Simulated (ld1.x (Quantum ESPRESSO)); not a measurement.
## Pseudopotential generation for K (Z = 19): ultrasoft, LDA (PZ), scalar-relativistic.

ld1.x (Quantum ESPRESSO) 7.5 input, shortened:

```
&input
   title='K', zed=19., rel=1, dft='PZ', iswitch=3,
   config='[Ar] 3d-2 4s0.5 4p0.5'
 /
 &inputp
   pseudotype=3, tm=.true., lloc=-1, rcloc=3.80,
   nlcc=.true., rcore=3.25
 /
5
4S  1  0   0.50   0.00  4.35  4.80  0.0
4S  1  0   0.00   2.20  4.35  4.80  0.0
4P  2  1   0.50   0.00  3.00  4.10  0.0
4P  2  1   0.00   0.85  3.00  4.10  0.0
3D  3  2  -2.00   0.45  3.60  4.75  0.0
 &test
   configts(1)='4s0.5 4p0.5'
 /
```

All-electron outer shells of the reference configuration (LDA (PZ), scalar-relativistic, ld1.x):

```json
{"shell": "3p", "level (eV)": "-19.59", "outermost node (bohr)": "0.45", "outermost maximum (bohr)": "1.15"}
{"shell": "4s", "level (eV)": "-2.79", "outermost node (bohr)": "1.58", "outermost maximum (bohr)": "3.98"}
{"shell": "4p", "level (eV)": "-1.16", "outermost node (bohr)": "1.87", "outermost maximum (bohr)": "5.71"}
```

Q: Does the generator finish with these settings?

A: No. ld1.x (Quantum ESPRESSO) 7.5 stopped with "run_pseudo: Errors in PS-KS equation": the pseudo-atom solver did not find the valence states with the expected number of nodes, which is the usual sign of a ghost state. Before that it printed "Warning: n=1, l=0 expected 0 nodes, found 1".

The run behind this lasted 0.58 s of wall time on one thread (processor not recorded).
